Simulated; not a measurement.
The numbers below are computed, except where a source is named.
Species: Bk III. Configuration: [Rn] 5f9. Level of theory: scalar-relativistic Kohn-Sham, PBEsol, spin-unpolarised, spherical densities, finite nucleus; Fermi nuclear charge, rms radius 5.82 fm (estimated from 0.836 A^(1/3) + 0.57 fm) (a radial shooting solver on a logarithmic mesh with Libxc functionals).

Unscreened Slater integrals over Kohn-Sham orbitals (hartree).

| integral | value |
|---|---|
| F0(5f,5f) | 0.75088 |
| F2(5f,5f) | 0.36606 |
| F4(5f,5f) | 0.23684 |
| F6(5f,5f) | 0.17313 |
| F0(5f,6p) | 0.60427 |
| F2(5f,6p) | 0.26722 |
| G2(5f,6p) | 0.18150 |
| G4(5f,6p) | 0.13226 |
| F0(5f,6s) | 0.70208 |
| G3(5f,6s) | 0.22220 |
| F0(5f,5d) | 0.89184 |
| F2(5f,5d) | 0.41668 |
| F4(5f,5d) | 0.26722 |
| G1(5f,5d) | 0.49309 |
| G3(5f,5d) | 0.30416 |
| G5(5f,5d) | 0.21691 |
| F0(6p,6p) | 0.53901 |
| F2(6p,6p) | 0.29422 |
| F0(6p,6s) | 0.59315 |
| G1(6p,6s) | 0.36301 |
| F0(6p,5d) | 0.66163 |
| F2(6p,5d) | 0.21339 |
| G1(6p,5d) | 0.060386 |
| G3(6p,5d) | 0.057759 |
| F0(6s,6s) | 0.67630 |
| F0(6s,5d) | 0.79840 |
| G2(6s,5d) | 0.13587 |
| F0(5d,5d) | 1.1381 |
| F2(5d,5d) | 0.60176 |
| F4(5d,5d) | 0.41036 |

Derived for the open shells (J is the average intra-shell exchange parameter used in DFT+U). 5f: F4/F2 = 0.647, F6/F2 = 0.473, J = (286 F2 + 195 F4 + 250 F6)/6435 = 0.03017 hartree.

Time and hardware: the calculation behind this took 0.19 s on one thread (processor not recorded).
